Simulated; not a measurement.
A made-up structure of C2H3BN, doublet:

```xyz
7
angstrom
B -0.7567 1.1410 -0.6280
C -0.0018 -0.2199 -0.0121
N 0.0511 -1.8343 -0.0412
C 0.9527 -1.0977 0.8067
H -1.7405 0.9984 -1.5216
H -0.3472 2.3413 -0.2017
H 1.8425 -1.3289 1.5979
```

It is relaxed with PBE-D4/def2-SVP and then PBE0-D4/def2-TZVP. Atoms count as bonded within 1.22 times the sum of their covalent radii (H–H: 0.88 Å). The end point is not checked to be a true minimum.

Problem. Does its bonding change? (Judge from chemistry; the calculation decides.)

Solution. Computed: No: no bond forms or breaks.

Where it ends: The first stage lowers the energy by 1.73 eV in 7 steps. It ends as C₂H₃BN ([BH2][C]1[CH][N]1):
```
7
angstrom
B -0.6756 1.0187 -0.5606
C -0.0015 -0.1964 -0.0107
N 0.0456 -1.6378 -0.0368
C 0.8507 -0.9802 0.7203
H -1.5540 0.8918 -1.3585
H -0.3103 2.0906 -0.1803
H 1.6451 -1.1867 1.4267
```

Labels in which every atom is bracketed show which atoms are joined, not bond orders.

For scale, one of the runs: PBE0-D4/def2-TZVP relaxation, 142 basis functions, launched by `dft run in.yaml --threads 2 --pin off --events-out ev --progress --plain --max-ram 4352MiB`. The run took about 27 s on 2 CPU threads of an Arm Neoverse V1 (shared host).
